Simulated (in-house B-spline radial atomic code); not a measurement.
Configurations of Ra2+, with energies counted from [Xe] 4f14 5d10 6s2 6p6. Level of theory: Dirac-Hartree-Fock, average of configuration, Fermi nucleus of rms radius 5.7211 fm; calculated with a radial B-spline atomic code at the basis-set limit. Energies include first-order Breit, QED and recoil terms.

Occupations are held fixed; configurations that lie above the ionisation limit could autoionise.

| configuration | E - E(ref) (eV) | highest orbital | its <r> (bohr) |
| --- | --- | --- | --- |
| [Xe] 4f14 5d10 6s2 (6p1/2)2 (6p3/2)3 9s1 | 25.972 | 9s1/2 | 11.76 |
| [Xe] 4f14 5d10 6s1 6p6 (10p1/2)1 | 51.71 | 10p1/2 | 18.73 |
| [Kr] 4d10 4f14 5s2 (5p1/2)1 (5p3/2)4 5d10 (5g9/2)1 6s2 6p6 | 215.07 | 5g9/2 | 9.122 |
| [Xe] (4f5/2)6 (4f7/2)7 5d10 6s2 6p6 (9d5/2)1 | 296.58 | 9d5/2 | 16.87 |
| [Kr] (4d3/2)4 (4d5/2)5 4f14 5s2 5p6 5d10 6s2 6p6 (7p1/2)1 | 615.96 | 7p1/2 | 4.58 |
| [Kr] (4d3/2)4 (4d5/2)5 4f14 5s2 5p6 5d10 6s2 6p6 (8d3/2)1 | 623.99 | 8d3/2 | 11.23 |
| [Kr] (4d3/2)4 (4d5/2)5 4f14 5s2 5p6 5d10 6s2 6p6 (8g7/2)1 | 627.16 | 8g7/2 | 28.55 |

Q: Order these further configurations by energy, lowest first.
A. [Kr] (4d3/2)3 (4d5/2)6 4f14 5s2 5p6 5d10 6s2 6p6 (8f5/2)1
B. [Xe] 4f14 5d10 6s2 (6p1/2)1 (6p3/2)4 (7g7/2)1
C. [Kr] 4d10 4f14 5s2 (5p1/2)2 (5p3/2)3 5d10 6s2 6p6 (9p1/2)1
D. [Kr] 4d10 4f14 5s2 (5p1/2)1 (5p3/2)4 5d10 6s2 6p6 (10f5/2)1
E. [Kr] 4d10 4f14 5s2 (5p1/2)2 (5p3/2)3 5d10 6s2 6p6 (8g9/2)1

A: B (34.888 eV), C (176.36 eV), E (179.1 eV), D (218.16 eV), A (659.18 eV).

Q: How far above the reference does [Xe] 4f14 5d10 6s2 (6p1/2)2 (6p3/2)3 (6d3/2)1 lie?

A: 15.507 eV; its least bound orbital is 6d3/2 with <r> = 3.11 bohr.

Q: How far above the reference does [Xe] 4f14 5d10 6s1 6p6 (10f7/2)1 lie?

A: 53.156 eV; its least bound orbital is 10f7/2 with <r> = 32.29 bohr.

Q: How far above the reference does [Xe] (4f5/2)5 (4f7/2)8 5d10 (5f7/2)1 6s2 6p6 lie?

A: 294.98 eV; its least bound orbital is 5f7/2 with <r> = 1.967 bohr.

Timing: 16 timed runs behind this took 2.6 to 7.9 s of wall time each (median 4 s), on one thread (processor not recorded).
